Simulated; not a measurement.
Species: Rf+. Configuration: [Rn] 5f14 6d1 7s2.

Method: scalar-relativistic Kohn-Sham, Slater X-alpha with alpha = 0.915, spin-polarised, spherical densities, finite nucleus; open shells are filled with parallel spins first (spin-orbit coupling, left out, can overturn this in heavy ions); Fermi nuclear charge, rms radius 5.95 fm (estimated from 0.836 A^(1/3) + 0.57 fm); computed with a radial shooting solver on a logarithmic mesh with Libxc functionals.

Energy parts (hartree):
part                    energy
total              -38643.7097
kinetic             48321.7173
electron-nucleus  -100300.5279
Hartree             14112.2365
exchange             -777.1355

Orbitals (lengths in bohr, moments of r in powers of bohr; r(90%) holds 90 % of the orbital's charge):
| orbital | occ. | eigenvalue (hartree) | <r^2> | <1/r> | r(90%) |
|---|---|---|---|---|---|
| 1s down | 1 | -5807.513 | 0.0001809 | 156.4 | 0.0211 |
| 1s up | 1 | -5807.513 | 0.0001809 | 156.4 | 0.0211 |
| 2s up | 1 | -1144.304 | 0.002652 | 36.99 | 0.0740 |
| 2s down | 1 | -1144.303 | 0.002652 | 36.99 | 0.0740 |
| 2p up | 3 | -902.7802 | 0.002566 | 28.41 | 0.0750 |
| 2p down | 3 | -902.7794 | 0.002566 | 28.41 | 0.0750 |
| 3s up | 1 | -300.9643 | 0.01705 | 13.43 | 0.180 |
| 3s down | 1 | -300.9642 | 0.01705 | 13.43 | 0.180 |
| 3p up | 3 | -235.6145 | 0.01938 | 11.08 | 0.193 |
| 3p down | 3 | -235.6145 | 0.01938 | 11.08 | 0.193 |
| 3d up | 5 | -189.4654 | 0.01634 | 10.11 | 0.183 |
| 3d down | 5 | -189.4651 | 0.01634 | 10.11 | 0.183 |
| 4s up | 1 | -82.62473 | 0.07662 | 5.900 | 0.372 |
| 4s down | 1 | -82.62422 | 0.07662 | 5.900 | 0.372 |
| 4p up | 3 | -61.34130 | 0.09304 | 4.987 | 0.412 |
| 4p down | 3 | -61.34079 | 0.09304 | 4.987 | 0.412 |
| 4d up | 5 | -43.70981 | 0.1001 | 4.492 | 0.435 |
| 4d down | 5 | -43.70922 | 0.1001 | 4.492 | 0.435 |
| 4f up | 7 | -26.35020 | 0.09256 | 4.153 | 0.432 |
| 4f down | 7 | -26.34973 | 0.09256 | 4.153 | 0.432 |
| 5s up | 1 | -19.96753 | 0.3051 | 2.763 | 0.735 |
| 5s down | 1 | -19.96664 | 0.3051 | 2.763 | 0.735 |
| 5p up | 3 | -13.02295 | 0.3986 | 2.319 | 0.845 |
| 5p down | 3 | -13.02227 | 0.3986 | 2.319 | 0.845 |
| 5d up | 5 | -6.83175 | 0.5279 | 1.960 | 0.988 |
| 5d down | 5 | -6.83077 | 0.5276 | 1.961 | 0.987 |
| 6s up | 1 | -3.32485 | 1.423 | 1.186 | 1.60 |
| 6s down | 1 | -3.31247 | 1.415 | 1.189 | 1.60 |
| 6p up | 3 | -1.67466 | 2.299 | 0.9071 | 2.06 |
| 6p down | 3 | -1.64935 | 2.275 | 0.9126 | 2.05 |
| 5f up | 7 | -1.16239 | 1.001 | 1.441 | 1.43 |
| 5f down | 7 | -1.15600 | 0.9898 | 1.445 | 1.42 |
| 7s up | 1 | -0.51803 | 9.313 | 0.4348 | 4.15 |
| 7s down | 1 | -0.48123 | 9.677 | 0.4269 | 4.24 |
| 6d up | 1 | -0.42876 | 6.022 | 0.5587 | 3.48 |
| 6d down | 0 | -0.38987 | 6.183 | 0.5570 | 3.55 |

The highest occupied level is 6d up at -11.667 eV. The electron density at the nucleus is 1.951e+07 e/bohr^3 (large components only). For comparison, the ionisation energy in NIST's Atomic Spectra Database is 14.35 eV (theoretical). In exact Kohn-Sham theory the highest level is minus the ionisation energy, but local and semilocal functionals leave it too shallow, through self-interaction and a potential that decays too fast; potentials with the right tail come closer. Summed over all electrons, <r^2> = 67.13 bohr^2, which gives a Langevin (diamagnetic) susceptibility term of -53.2 x 10^-6 cm^3/mol.

Timing: the run behind this took 0.4 s (wall time) on one thread (processor not recorded).
